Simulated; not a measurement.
All-electron atom: Am XLIII in [Kr] 4d10 4f7.

Calculated with a radial shooting solver on a logarithmic mesh with Libxc functionals: scalar-relativistic Kohn-Sham, PBE, spin-polarised, spherical densities, finite nucleus; open shells are filled with parallel spins first (spin-orbit coupling, left out, can overturn this in heavy ions); Fermi nuclear charge, rms radius 5.9048 fm.

Energy parts (hartree):
total: -29326.8751
kinetic: 35100.2165
electron-nucleus: -71293.9372
Hartree: 7298.5220
exchange-correlation: -431.6764

Orbitals (lengths in bohr, moments of r in powers of bohr; <r^-3> diverges for s and p1/2):
orbital,occ.,eigenvalue (hartree),<1/r>,<r^2>,<r^-3>,<r>
1s down,1,-4671.140,130.0,0.0002390,-,0.01301
1s up,1,-4671.139,130.0,0.0002390,-,0.01301
2s up,1,-934.8558,30.67,0.003552,-,0.05459
2s down,1,-934.8402,30.67,0.003552,-,0.05459
2p up,3,-779.3963,25.17,0.003229,54530,0.05130
2p down,3,-779.3817,25.17,0.003229,54540,0.05130
3s up,1,-284.1304,11.31,0.02261,-,0.1405
3s down,1,-283.7174,11.33,0.02257,-,0.1404
3p up,3,-241.1756,9.781,0.02447,13510,0.1452
3p down,3,-240.7324,9.796,0.02441,13550,0.1450
3d up,5,-205.8622,9.037,0.02037,1457,0.1322
3d down,5,-205.5192,9.050,0.02030,1462,0.1320
4s up,1,-114.9706,5.147,0.09725,-,0.2939
4s down,1,-114.3855,5.133,0.09753,-,0.2943
4p up,3,-100.2089,4.550,0.1112,4027,0.3133
4p down,3,-99.67234,4.537,0.1116,3999,0.3139
4d up,5,-86.45186,4.180,0.1151,416.0,0.3171
4d down,5,-85.91686,4.165,0.1156,412.4,0.3179
4f up,7,-73.04275,3.899,0.1007,100.5,0.2972
4f down,0,-72.40500,3.889,0.1015,99.97,0.2983
5s up,0,-60.71568,2.751,0.3166,-,0.5329
5s down,0,-60.45501,2.740,0.3183,-,0.5344
5p up,0,-54.66260,2.495,0.3624,1539,0.5692
5p down,0,-54.43394,2.485,0.3644,1525,0.5707

The highest occupied level is 4f up at -1987.6 eV. Spin moment in Bohr magnetons: 7.

Timing: the run behind this needed 0.23 s (wall time) on one thread (processor not recorded).
